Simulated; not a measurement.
Numerical settings for neutral rutherfordium, [Rn] 5f14 6d2 7s2. All-electron calculation, Dirac Kohn-Sham, PBE, spin-unpolarised, spherical densities, finite nucleus; open shells are shared between the two j in proportion to 2j + 1; Fermi nuclear charge, rms radius 5.95 fm (estimated from 0.836 A^(1/3) + 0.57 fm). Program: a radial shooting solver on a logarithmic mesh with Libxc functionals. The defaults (mesh step 0.008 in ln r, mesh end at 40 bohr or more with all orbitals vanishing there, Anderson mixing 0.5 over 9 steps, residual threshold near 1e-9 with the energy settled to 1e-9 hartree or 1e-11 of itself, here a cap of 68 iterations) give E = -38712.982 hartree and 6d5/2 at -1.855 eV in 16 iterations. Run on one thread of a shared host, so times are rough (Arm Neoverse N1): 0.31 s of CPU time, 0.31 s wall, 16 iterations on 2440 mesh points. Changes against that run (0 stands for a change within the tolerance of the run):

| setting | iterations | converged | E (mhartree) | e(6d5/2) (meV) | CPU (s) |
|---|---|---|---|---|---|
| mesh step in ln r 0.2 | 4 | no | diverged | - | 0.01 |
| mesh step in ln r 0.003 | 17 | yes | 0 | 0 | 0.81 |
| mesh step in ln r 0.12 | 4 | no | diverged | - | 0.02 |
| mesh end (bohr) 3 | 14 | level above zero | +3.2e+03 | +2.44e+04 | 0.21 |
| mesh end (bohr) 1 | 14 | level above zero | +4.89e+05 | +1.05e+06 | 0.19 |
| residual threshold 1e-16 | 68 | no | 0 | 0 | 0.65 |
| residual threshold 0.001 | 11 | yes | 0 | +0.0954 | 0.25 |
| mixing 2.5 | 17 | yes | 0 | 0 | 0.34 |
| linear mixing, mixing 0.5 | 31 | yes | 0 | 0 | 0.47 |
| linear mixing, mixing 0.8 | 68 | no | +1.17e+05 | -9.9e+03 | 2.6 |
| mixing history 2 | 27 | yes | 0 | 0 | 0.43 |
| iteration cap 2 | 2 | no | +2.38e+03 | -5.34e+03 | 0.07 |

Settled on a wrong energy, with an occupied level pushed above zero by the early mesh end: mesh end (bohr) 3 (+3.2 hartree); mesh end (bohr) 1 (+489 hartree). Apart from these: no run marked as converged misses the energy by more than 1 mhartree. A mesh that ends early acts as a hard wall.
